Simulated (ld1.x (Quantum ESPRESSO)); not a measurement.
# PBE TM dataset for silver (Ag), fully relativistic all-electron reference.

Input for ld1.x (Quantum ESPRESSO) 7.5:

```
&input
   title='Ag', zed=47., rel=2, dft='PBE', iswitch=3,
   config='[Kr] 4d10 5s0.5 5p0.5', rel_dist='average',
   nld=5, rlderiv=2.40, eminld=-6.0, emaxld=5.0, deld=0.02
 /
 &inputp
   pseudotype=2, tm=.true., lloc=-1, rcloc=1.20,
   nlcc=.true.,
   file_pseudopw='Ag.UPF', file_wfcaegen='ae.wfc', file_wfcncgen='nc.wfc', file_beta='beta', file_chi='chi'
 /
3
5S  1  0   0.50   0.00  2.20  2.20  0.0
4P  2  1   6.00   0.00  1.35  1.35  0.0
4D  3  2  10.00   0.00  1.10  1.10  0.0
 &test
   configts(1)='4p6 4d10 5s0.5 5p0.5'
 /
```

Command:

```bash
ld1.x < Ag.in > Ag.out
```

Output (shortened: banner, matrices, multipoles, cross overlaps and the repeated all-electron block are left out):

```
Program LD1 v.7.5
     --------------------------- All-electron run ----------------------------

     Ag
     dirac relativistic calculation

     atomic number is 47.00
     dft =PBE   lsd =0 sic =0 latt =0  beta=0.20 tr2=1.0E-14
     Exchange-correlation= PBE
                           (   1   4   3   4   0   0   0)
     mesh =1237 r(mesh) =  99.46963 a.u. xmin = -7.00 dx = 0.01250
     1 Ry =  13.60569312 eV, c = 137.03599908

     n l j   nl                  e(Ry)          e(Ha)          e(eV)
     Spin orbit split results
     1 0 0.5 1S 1( 2.00)     -1860.7384      -930.3692    -25316.6359
     2 0 0.5 2S 1( 2.00)      -273.9589      -136.9795     -3727.4011
     2 1 0.5 2P 1( 2.00)      -254.5852      -127.2926     -3463.8078
     2 1 1.5 2P 1( 4.00)      -241.6987      -120.8494     -3288.4790
     3 0 0.5 3S 1( 2.00)       -50.2897       -25.1449      -684.2264
     3 1 0.5 3P 1( 2.00)       -42.5845       -21.2923      -579.3918
     3 1 1.5 3P 1( 4.00)       -40.3103       -20.1552      -548.4502
     4 0 0.5 4S 1( 2.00)        -7.0613        -3.5307       -96.0744
     4 1 0.5 4P 1( 2.00)        -4.6400        -2.3200       -63.1309
     4 1 1.5 4P 1( 4.00)        -4.2666        -2.1333       -58.0498
     3 2 1.5 3D 1( 4.00)       -26.6743       -13.3371      -362.9221
     3 2 2.5 3D 1( 6.00)       -26.2163       -13.1082      -356.6915
     4 2 1.5 4D 1( 4.00)        -0.6505        -0.3253        -8.8509
     4 2 2.5 4D 1( 6.00)        -0.6094        -0.3047        -8.2912
     5 0 0.5 5S 1( 0.50)        -0.3781        -0.1891        -5.1448
     5 1 0.5 5P 1( 0.17)        -0.0999        -0.0500        -1.3597
     5 1 1.5 5P 1( 0.33)        -0.0907        -0.0453        -1.2338
     Averaged results
     1 0     1S 1( 2.00)     -1860.7384      -930.3692    -25316.6359
     2 0     2S 1( 2.00)      -273.9589      -136.9795     -3727.4011
     2 1     2P 1( 6.00)      -245.9942      -122.9971     -3346.9219
     3 0     3S 1( 2.00)       -50.2897       -25.1449      -684.2264
     3 1     3P 1( 6.00)       -41.0684       -20.5342      -558.7641
     4 0     4S 1( 2.00)        -7.0613        -3.5307       -96.0744
     4 1     4P 1( 6.00)        -4.3911        -2.1955       -59.7435
     3 2     3D 1(10.00)       -26.3995       -13.1998      -359.1837
     4 2     4D 1(10.00)        -0.6258        -0.3129        -8.5151
     5 0     5S 1( 0.50)        -0.3781        -0.1891        -5.1448
     5 1     5P 1( 0.50)        -0.0938        -0.0469        -1.2757

     final scf error:  4.6E-15 reached in  27 iterations

     Etot =  -10634.349681 Ry,   -5317.174841 Ha, -144687.698323 eV

     Ekin =   11129.394399 Ry,    5564.697199 Ha,  151423.124837 eV
     Encl =  -25786.916356 Ry,  -12893.458178 Ha, -350848.870525 eV
     Eh   =    4321.992840 Ry,    2160.996420 Ha,   58803.708258 eV
     Exc  =    -298.820564 Ry,    -149.410282 Ha,   -4065.660893 eV

     normalization and overlap integrals

     s(1S/1S) =  1.000000  <r> =   0.0311  <r2> =    0.0013  r(max) =   0.0202
     s(2S/2S) =  1.000000  <r> =   0.1345  <r2> =    0.0214  r(max) =   0.1136
     s(2P/2P) =  1.000000  <r> =   0.1141  <r2> =    0.0160  r(max) =   0.0885
     s(2P/2P) =  1.000000  <r> =   0.1192  <r2> =    0.0173  r(max) =   0.0930
     s(3S/3S) =  1.000000  <r> =   0.3683  <r2> =    0.1553  r(max) =   0.3328
     s(3P/3P) =  1.000000  <r> =   0.3600  <r2> =    0.1507  r(max) =   0.3206
     s(3P/3P) =  1.000000  <r> =   0.3709  <r2> =    0.1598  r(max) =   0.3287
     s(4S/4S) =  1.000000  <r> =   0.9123  <r2> =    0.9438  r(max) =   0.8186
     s(4P/4P) =  1.000000  <r> =   0.9798  <r2> =    1.1015  r(max) =   0.8606
     s(4P/4P) =  1.000000  <r> =   1.0115  <r2> =    1.1745  r(max) =   0.8824
     s(3D/3D) =  1.000000  <r> =   0.3437  <r2> =    0.1409  r(max) =   0.2725
     s(3D/3D) =  1.000000  <r> =   0.3472  <r2> =    0.1436  r(max) =   0.2759
     s(4D/4D) =  1.000000  <r> =   1.3943  <r2> =    2.4095  r(max) =   1.0252
     s(4D/4D) =  1.000000  <r> =   1.4195  <r2> =    2.5049  r(max) =   1.0381
     s(5S/5S) =  1.000000  <r> =   3.0986  <r2> =   11.1890  r(max) =   2.4592
     s(5P/5P) =  1.000000  <r> =   4.9286  <r2> =   29.5768  r(max) =   3.5337
     s(5P/5P) =  1.000000  <r> =   5.1891  <r2> =   32.7578  r(max) =   3.7616

     ------------------------ End of All-electron run ------------------------

     --------------------- Generating NC pseudopotential ---------------------

      Generating local potential from pseudized AE potential:
      Matching radius rcloc =   1.2000

      Local pseudo, rcloc= 1.191 Estimated cut-off energy=    17.84 Ry

      Computing core charge for nlcc:

       r > 0.61 : true rho core
       r < 0.61 : rho core = a sin(br)/r    a=  36.10  b=   4.28

      Integrated core pseudo-charge :   8.70

     Fully relativistic calculation: |psi|^2

     Wfc 5S LC norm =  0.99996154 SC norm =  0.00003577 missing  0.00000270

     Wfc 4P LC norm =  0.99961740 SC norm =  0.00038258 missing  0.00000002

     Wfc 4P LC norm =  0.99963753 SC norm =  0.00036240 missing  0.00000007

     Wfc 4D LC norm =  0.99979129 SC norm =  0.00020868 missing  0.00000003

     Wfc 4D LC norm =  0.99979721 SC norm =  0.00020097 missing  0.00000182

      Wfc   5S  rcut= 2.225  Using Troullier-Martins method

      Wfc   4P  rcut= 1.350  Using Troullier-Martins method

      Wfc   4P  rcut= 1.350  Using Troullier-Martins method

      Wfc   4D  rcut= 1.105  Using Troullier-Martins method

      Wfc   4D  rcut= 1.105  Using Troullier-Martins method

     ------------------- End of pseudopotential generation -------------------

     Computing logarithmic derivative in   2.41361
     Computing logarithmic derivative in   2.41361
     Computing the partial wave expansion
     R is outside the sphere for l=    0 j= 0.50
     R is outside the sphere for l=    1 j= 0.50
     R is outside the sphere for l=    1 j= 1.50
     R is outside the sphere for l=    2 j= 1.50
     R is outside the sphere for l=    2 j= 2.50

     ---------------------- Testing the pseudopotential ----------------------

     Ag
     dirac relativistic calculation

     atomic number is 47.00   valence charge is 17.00
     dft =PBE   lsd =0 sic =0 latt =0  beta=0.20 tr2=1.0E-14
     mesh =1237 r(mesh) =  99.46963 xmin = -7.00 dx = 0.01250

     n l  j  nl             e AE (Ry)       e PS (Ry)    De AE-PS (Ry)
     2 1 0.5 4P   1( 2.00)       -4.64003       -4.64004        0.00000
     2 1 1.5 4P   1( 4.00)       -4.26658       -4.26661        0.00003
     3 2 1.5 4D   1( 4.00)       -0.65053       -0.65038       -0.00015
     3 2 2.5 4D   1( 6.00)       -0.60939       -0.60944        0.00005
     1 0 0.5 5S   1( 0.50)       -0.37814       -0.37814        0.00000
     3 1 0.5 5P   1( 0.17)       -0.09994       -0.10178        0.00185
     3 1 1.5 5P   1( 0.33)       -0.09068       -0.09224        0.00156

     eps = 6.7E-15  iter = 14

     Etot =  -10634.349681 Ry,   -5317.174841 Ha, -144687.698323 eV
     Etotps =  -244.149933 Ry,    -122.074966 Ha,   -3321.829063 eV

     Ekin =     101.169593 Ry,      50.584796 Ha,    1376.482435 eV
     Encl =    -512.266969 Ry,    -256.133485 Ha,   -6969.747177 eV
     Ehrt =     196.397007 Ry,      98.198504 Ha,    2672.117409 eV
     Ecxc =     -48.322198 Ry,     -24.161099 Ha,    -657.456990 eV
     (Ecc =     -20.358424 Ry,     -10.179212 Ha,    -276.990474 eV)
     Epseu=      18.872634 Ry,       9.436317 Ha,     256.775260 eV

     ---------------------- End of pseudopotential test ----------------------
```

Note: ghost state, extra bound levels that the all-electron valence spectrum of the same l lacks: s at -215.5 eV. A true bound ghost makes a file unfit for plane-wave use. ld1.x takes every shell without a wave as core, so the model core holds the 5p electrons as well and exchange and correlation see them twice. This cancels in the reference configuration, but the file is broken for other ones, and its errors say nothing about a proper core correction.

Generation and configuration tests took about 2.3 s on one core of a shared server CPU.

Transferability test of the new file with ld1.x, input:

```
&input
   title='Ag', zed=47., rel=2, dft='PBE', iswitch=2,
   config='[Kr] 4d10 5s0.5 5p0.5', rel_dist='average'
 /
 &test
   file_pseudo='Ag.UPF', nconf=8,
   configts(1)='4p6 4d10 5s0.5 5p0.5',
   configts(2)='4p6 4d10 5s1 5p0',
   configts(3)='4p6 4d10 5s0 5p0',
   configts(4)='4p6 4d9 5s0 5p0',
   configts(5)='4p6 4d10 5s0.5 5p0',
   configts(6)='4p6 4d8 5s0 5p0',
   configts(7)='4p6 4d7 5s0 5p0',
   configts(8)='4p5 4d10 5s1 5p0'
 /
```

```bash
ld1.x < Ag.test.in > Ag.test.out
```

Pseudopotential blocks of its output, shortened (energy terms left out; the distinct warnings before each block abridged to one line each):

```
     ---------------------- Testing the pseudopotential ----------------------

     n l  j  nl             e AE (Ry)       e PS (Ry)    De AE-PS (Ry)
     2 1 0.5 4P   1( 2.00)       -4.64003       -4.64004        0.00000
     2 1 1.5 4P   1( 4.00)       -4.26658       -4.26661        0.00003
     3 2 1.5 4D   1( 4.00)       -0.65053       -0.65038       -0.00015
     3 2 2.5 4D   1( 6.00)       -0.60939       -0.60944        0.00005
     1 0 0.5 5S   1( 0.50)       -0.37814       -0.37814        0.00000
     3 1 0.5 5P   1( 0.17)       -0.09994       -0.10178        0.00185
     3 1 1.5 5P   1( 0.33)       -0.09068       -0.09224        0.00156

     eps = 6.7E-15  iter = 14

     Etot =  -10634.349681 Ry,   -5317.174841 Ha, -144687.698323 eV
     Etotps =  -244.149933 Ry,    -122.074966 Ha,   -3321.829063 eV

     ---------------------- End of pseudopotential test ----------------------

          ---------------------- Testing the pseudopotential ----------------------

     n l  j  nl             e AE (Ry)       e PS (Ry)    De AE-PS (Ry)
     2 1 0.5 4P   1( 2.00)       -4.56013       -4.56457        0.00444
     2 1 1.5 4P   1( 4.00)       -4.18645       -4.19071        0.00426
     3 2 1.5 4D   1( 4.00)       -0.57197       -0.57475        0.00278
     3 2 2.5 4D   1( 6.00)       -0.53105       -0.53397        0.00292
     1 0 0.5 5S   1( 1.00)       -0.32382       -0.32538        0.00157
     3 1 0.5 5P   1( 0.00)       -0.05984       -0.06618        0.00635  !
     3 1 1.5 5P   1( 0.00)       -0.05179       -0.05851        0.00673  !

     eps = 9.7E-16  iter =  9

     Etot =  -10634.487715 Ry,   -5317.243857 Ha, -144689.576367 eV
     Etotps =  -244.286922 Ry,    -122.143461 Ha,   -3323.692897 eV
     dEtot_ae =      -0.138034 Ry
     dEtot_ps =      -0.136989 Ry,   Delta E=      -0.001044 Ry

     ---------------------- End of pseudopotential test ----------------------

          ---------------------- Testing the pseudopotential ----------------------

     n l  j  nl             e AE (Ry)       e PS (Ry)    De AE-PS (Ry)
     2 1 0.5 4P   1( 2.00)       -5.16629       -5.16905        0.00276
     2 1 1.5 4P   1( 4.00)       -4.79340       -4.79634        0.00295
     3 2 1.5 4D   1( 4.00)       -1.17456       -1.17850        0.00394
     3 2 2.5 4D   1( 6.00)       -1.13293       -1.13713        0.00420
     1 0 0.5 5S   1( 0.00)       -0.82952       -0.83779        0.00828  !
     3 1 0.5 5P   1( 0.00)       -0.47604       -0.49345        0.01740  !
     3 1 1.5 5P   1( 0.00)       -0.45689       -0.47498        0.01809  !

     eps = 7.4E-18  iter = 10

     Etot =  -10633.917417 Ry,   -5316.958708 Ha, -144681.817070 eV
     Etotps =  -243.712118 Ry,    -121.856059 Ha,   -3315.872294 eV
     dEtot_ae =       0.432264 Ry
     dEtot_ps =       0.437814 Ry,   Delta E=      -0.005550 Ry

     ---------------------- End of pseudopotential test ----------------------

          Warning: n=1, l=0 expected 0 nodes, found 1
     ---------------------- Testing the pseudopotential ----------------------

     n l  j  nl             e AE (Ry)       e PS (Ry)    De AE-PS (Ry)
     2 1 0.5 4P   1( 2.00)       -6.20899       -6.21239        0.00341
     2 1 1.5 4P   1( 4.00)       -5.83177       -5.83539        0.00363
     3 2 1.5 4D   1( 3.60)       -2.15042       -2.15491        0.00449
     3 2 2.5 4D   1( 5.40)       -2.10507       -2.10984        0.00476
     1 0 0.5 5S   1( 0.00)       -1.52803       -1.53845        0.01042  !
     3 1 0.5 5P   1( 0.00)       -1.07709       -1.10043        0.02334  !
     3 1 1.5 5P   1( 0.00)       -1.04418       -1.06820        0.02402  !

     eps = 2.9E-15  iter =  9

     Etot =  -10632.291987 Ry,   -5316.145993 Ha, -144659.701964 eV
     Etotps =  -242.082329 Ry,    -121.041165 Ha,   -3293.697881 eV
     dEtot_ae =       2.057694 Ry
     dEtot_ps =       2.067604 Ry,   Delta E=      -0.009909 Ry

     ---------------------- End of pseudopotential test ----------------------

          ---------------------- Testing the pseudopotential ----------------------

     n l  j  nl             e AE (Ry)       e PS (Ry)    De AE-PS (Ry)
     2 1 0.5 4P   1( 2.00)       -4.84970       -4.85354        0.00384
     2 1 1.5 4P   1( 4.00)       -4.47642       -4.48023        0.00381
     3 2 1.5 4D   1( 4.00)       -0.86050       -0.86392        0.00342
     3 2 2.5 4D   1( 6.00)       -0.81927       -0.82288        0.00361
     1 0 0.5 5S   1( 0.50)       -0.56709       -0.57144        0.00435
     3 1 0.5 5P   1( 0.00)       -0.25539       -0.26521        0.00983  !
     3 1 1.5 5P   1( 0.00)       -0.24170       -0.25176        0.01007  !

     eps = 1.9E-15  iter = 10

     Etot =  -10634.265911 Ry,   -5317.132956 Ha, -144686.558580 eV
     Etotps =  -244.063642 Ry,    -122.031821 Ha,   -3320.655016 eV
     dEtot_ae =       0.083770 Ry
     dEtot_ps =       0.086291 Ry,   Delta E=      -0.002521 Ry

     ---------------------- End of pseudopotential test ----------------------

          ---------------------- Testing the pseudopotential ----------------------

     n l  j  nl             e AE (Ry)       e PS (Ry)    De AE-PS (Ry)
     2 1 0.5 4P   1( 2.00)       -7.37845       -7.38342        0.00497
     2 1 1.5 4P   1( 4.00)       -6.99495       -7.00016        0.00522  !
     3 2 1.5 4D   1( 3.20)       -3.24374       -3.24931        0.00557  !
     3 2 2.5 4D   1( 4.80)       -3.19453       -3.20038        0.00585  !
     1 0 0.5 5S   1( 0.00)       -2.31003       -2.70365        0.39362  !
     3 1 0.5 5P   1( 0.00)       -1.77482       -1.80616        0.03134  !
     3 1 1.5 5P   1( 0.00)       -1.72811       -1.76028        0.03217  !

     eps = 2.1E-15  iter = 12

     Etot =  -10629.632025 Ry,   -5314.816013 Ha, -144623.511345 eV
     Etotps =  -239.417222 Ry,    -119.708611 Ha,   -3257.437253 eV
     dEtot_ae =       4.717656 Ry
     dEtot_ps =       4.732711 Ry,   Delta E=      -0.015055 Ry

     ---------------------- End of pseudopotential test ----------------------

          ---------------------- Testing the pseudopotential ----------------------

     n l  j  nl             e AE (Ry)       e PS (Ry)    De AE-PS (Ry)
     2 1 0.5 4P   1( 2.00)       -8.64989       -8.65760        0.00771  !
     2 1 1.5 4P   1( 4.00)       -8.25838       -8.26634        0.00796  !
     3 2 1.5 4D   1( 2.80)       -4.43380       -4.44117        0.00737  !
     3 2 2.5 4D   1( 4.20)       -4.38062       -4.38829        0.00767  !
     1 0 0.5 5S   1( 0.00)       -3.16180       -3.97493        0.81313  !
     3 1 0.5 5P   1( 0.00)       -2.55074       -2.59280        0.04206  !
     3 1 1.5 5P   1( 0.00)       -2.49020       -2.53342        0.04323  !

     eps = 1.2E-15  iter = 14

     Etot =  -10625.831394 Ry,   -5312.915697 Ha, -144571.801121 eV
     Etotps =  -235.609997 Ry,    -117.804999 Ha,   -3205.637316 eV
     dEtot_ae =       8.518287 Ry
     dEtot_ps =       8.539936 Ry,   Delta E=      -0.021649 Ry

     ---------------------- End of pseudopotential test ----------------------

          ---------------------- Testing the pseudopotential ----------------------

     n l  j  nl             e AE (Ry)       e PS (Ry)    De AE-PS (Ry)
     2 1 0.5 4P   1( 1.67)       -5.58474       -5.59534        0.01060  !
     2 1 1.5 4P   1( 3.33)       -5.20335       -5.21288        0.00953  !
     3 2 1.5 4D   1( 4.00)       -1.50537       -1.50969        0.00432
     3 2 2.5 4D   1( 6.00)       -1.45950       -1.46386        0.00436
     1 0 0.5 5S   1( 1.00)       -0.94646       -0.94539       -0.00106
     3 1 0.5 5P   1( 0.00)       -0.55581       -0.56731        0.01150  !
     3 1 1.5 5P   1( 0.00)       -0.53262       -0.54399        0.01137  !

     eps = 1.9E-15  iter = 10

     Etot =  -10629.683133 Ry,   -5314.841567 Ha, -144624.206706 eV
     Etotps =  -239.474835 Ry,    -119.737417 Ha,   -3258.221114 eV
     dEtot_ae =       4.666548 Ry
     dEtot_ps =       4.675098 Ry,   Delta E=      -0.008550 Ry

     ---------------------- End of pseudopotential test ----------------------
```
